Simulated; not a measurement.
Rn, 86 electrons, occupied as [Rn].

Method: scalar-relativistic Kohn-Sham, exchange-only LDA, spin-polarised, spherical densities, finite nucleus; Fermi nuclear charge, rms radius 5.6915 fm; computed with a radial shooting solver on a logarithmic mesh with Libxc functionals.

Energy parts (eV):
| part | energy |
|---|---|
| total | -640178.34 |
| kinetic | 733549.38 |
| electron-nucleus | -1606346.02 |
| Hartree | 243452.81 |
| exchange | -10834.50 |

Orbitals (lengths in bohr, moments of r in powers of bohr):
orbital  occ.  eigenvalue (eV)      <r^2>       <r^4>      <r>
1s          2        -98473.68  0.0003157   2.790e-07  0.01505
2s          2        -17933.34   0.004758  0.00003944  0.06330
2p          6        -15219.85   0.004121  0.00003378  0.05801
3s          2        -4396.548    0.03053    0.001404   0.1633
3p          6        -3628.921    0.03199    0.001601   0.1660
3d         10        -2890.244    0.02653    0.001229   0.1506
4s          2        -1045.860     0.1438     0.02968   0.3570
4p          6        -794.3593     0.1657     0.04027   0.3820
4d         10        -517.3765     0.1835     0.05244   0.3990
4f         14        -215.2630     0.1965     0.07205   0.4073
5s          2        -200.0454     0.6610      0.6205   0.7686
5p          6        -126.3332     0.8529       1.060   0.8708
5d         10         -44.9376      1.333       2.839    1.079
6s          2         -20.8601      3.912       23.14    1.863
6p          6          -6.7235      7.227       88.17    2.505

The highest occupied level is 6p at -6.723 eV. The density falls to 0.001 e/bohr^3 at r = 4.62 bohr. Summed over all electrons, <r^2> = 77.37 bohr^2, which gives a Langevin (diamagnetic) susceptibility term of -61.3 x 10^-6 cm^3/mol. The electron density at the nucleus is 4.076e+06 e/bohr^3 (large components only).

Time and hardware: the calculation behind this took 6.1 s on one thread (processor not recorded).
